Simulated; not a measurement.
Start from `[CH3][In]([F])[GeH3]` and change one atom or group to get `[CH3][In]([F])[SeH]`.

PBE0-D4/def2-TZVP geometries, multiplicity 1. Each molecule was computed in one conformer, which needn't be the lowest.

Elements past krypton have def2 core potentials. Scalar relativity is left out up to krypton.

```tsv
property	`[CH3][In]([F])[GeH3]`
HOMO energy (B3LYP/def2-TZVPP) / eV	-7.28
LUMO energy (ωB97M-V/def2-TZVPP) / eV	-0.11
HOMO–LUMO gap (ωB97M-V/def2-TZVPP) / eV	9.39
HOMO–LUMO gap (PBE0/def2-TZVPP) / eV	5.87
HOMO–LUMO gap (B3LYP/def2-TZVPP) / eV	5.39
size of the dipole moment (PBE/def2-TZVPP) / D	3.10
```

Task: Give the same properties after the change, and the shifts. (Best estimate.)

Result: The calculation gave: 
```json
{"property": "HOMO energy (B3LYP/def2-TZVPP) / eV", "`[CH3][In]([F])[SeH]`": "-7.09", "shift": "0.19"}
{"property": "LUMO energy (ωB97M-V/def2-TZVPP) / eV", "`[CH3][In]([F])[SeH]`": "0.33", "shift": "0.44"}
{"property": "HOMO–LUMO gap (ωB97M-V/def2-TZVPP) / eV", "`[CH3][In]([F])[SeH]`": "9.79", "shift": "0.40"}
{"property": "HOMO–LUMO gap (PBE0/def2-TZVPP) / eV", "`[CH3][In]([F])[SeH]`": "6.02", "shift": "0.15"}
{"property": "HOMO–LUMO gap (B3LYP/def2-TZVPP) / eV", "`[CH3][In]([F])[SeH]`": "5.47", "shift": "0.08"}
{"property": "size of the dipole moment (PBE/def2-TZVPP) / D", "`[CH3][In]([F])[SeH]`": "2.84", "shift": "-0.26"}
```

With PBE0 the HOMO rises by 0.17 eV and the LUMO rises by 0.32 eV, so the gap widens by about 0.15 eV. PBE moves the HOMO by 0.20 eV and ωB97M-V by 0.03 eV. Dipoles are sizes alone; their direction can turn.

B3LYP here is the variant with VWN-RPA as its local correlation; programs differ in this.

Spin–orbit coupling is left out; it splits and shifts lone-pair levels of the heavy atoms by tenths of an eV.

Positive LUMOs are unbound, so they and the gaps depend on the basis.

Wall times of runs on species here (8 to 10 atoms): PBE0-D4/def2-TZVPP single point (2 runs), 3.3 to 3.5 s each; B97M-V/def2-TZVPP single point (2 runs), 9 s each; wB97M-V/def2-TZVPP single point (2 runs), 12 to 14 s each; PBE0-D4/def2-TZVP relaxation (2 runs), 22 to 33 s each; PBE0-D4/def2-TZVP vibrational analysis (2 runs), 1.9 to 2.6 min each. They ran on 4 threads (processor not recorded). The program was a development build.
